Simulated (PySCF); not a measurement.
## Orbital energies and ionisation energy

C5H10OSi.
Z-matrix (Å and degrees, PBE0-D3(BJ)/def2-SVP geometry), rows numbered from 1:
```
C 
C   1  1.3441
O   2  1.3544  1  124.96
C   3  1.3983  2  118.56  1     0.28
C   2  1.4775  1  124.27  3  -179.35
C   5  1.5422  2  118.80  1  -142.85
Si  6  1.8545  5   66.66  2  -113.35
H   1  1.0897  2  119.23  3  -179.23
H   1  1.0895  2  123.05  3     1.40
H   4  1.0976  3  106.92  2   179.43
H   4  1.1043  3  111.47  2    60.16
H   4  1.1043  3  111.52  2   -61.34
H   5  1.0944  2  113.03  1    -3.15
H   6  1.0948  5  114.71  7   110.35
H   6  1.0949  5  116.34  7  -113.70
H   7  1.4849  5  117.33  6   105.71
H   7  1.4813  5  120.05  6  -105.08
```

Level: wB97X-D/def2-SVPD (PySCF). Frontier orbitals with their largest atomic shares (Löwdin; up to four atoms above 4 %):

```
orbital  ε (eV)                             main atoms
 HOMO−3  -11.53      O3 42 %, C4 14 %, C2 6 %, Si7 6 %
 HOMO−2  -10.35    C6 23 %, O3 21 %, C5 20 %, Si7 10 %
 HOMO−1   -9.05    C6 24 %, Si7 20 %, C5 15 %, O3 12 %
   HOMO   -7.93                                      ?
   LUMO    1.76  Si7 36 %, H16 11 %, H17 10 %, C5 10 %
 LUMO+1    2.31     Si7 28 %, C4 13 %, C1 8 %, H16 6 %
 LUMO+2    2.57   Si7 24 %, H16 13 %, C4 11 %, H17 8 %
```

What vertical ionisation energy does ΔSCF give, and how far is −ε(HOMO) from it?

ΔSCF: 7.99 eV (771 kJ/mol; threshold wavelength 155 nm); ⟨S²⟩ of the doublet left behind is 0.766, against 0.75 for a pure doublet. −ε(HOMO) is 7.93 eV, 0.06 eV below it. In exact Kohn–Sham theory the two would be equal; wB97X-D (range-separated hybrid) comes within 0.06 eV of that here.

On which atoms does the HOMO lie?

C1 (terminal =CH2 carbon) 32 %, C2 (vinylic carbon bearing oxygen) 18 %, C5 (sp3 carbon bound to silicon) 13 %, Si7 (SiH2 silicon) 11 %, so no atom holds as much as 40 %. The HOMO−1 lies 1.12 eV lower.

With α = 94.9 au, estimate the like-pair dispersion coefficient by London's formula C6 = (3/4)α²I.

I = 0.2935 Eh, so C6 ≈ 1980 au; the Casimir–Polder integral at the same level gives 3320 au, 1.67 times as much.

Shift the occupied levels rigidly so that −ε(HOMO) equals the ΔSCF value. What binding energies result?

The shift is +0.06 eV: HOMO 7.99, HOMO−1 9.11, HOMO−2 10.41, HOMO−3 11.59 eV. A rigid shift is only a rough guide to the deeper ionisations.

One conformer (not necessarily the lowest) at the PBE0-D3(BJ)/def2-SVP geometry, without solvent, vibrations or thermal averaging.

Note: wB97X-D ran without an empirical dispersion term, which enters the total energy and its gradient alone.

The TDDFT wB97X-D/def2-SVPD run behind this (17 atoms in its input) took 2.6 min of wall time on one thread of Arm Neoverse V1, with a peak memory of 1.2 GiB. The host was shared with other jobs, which can slow a run.
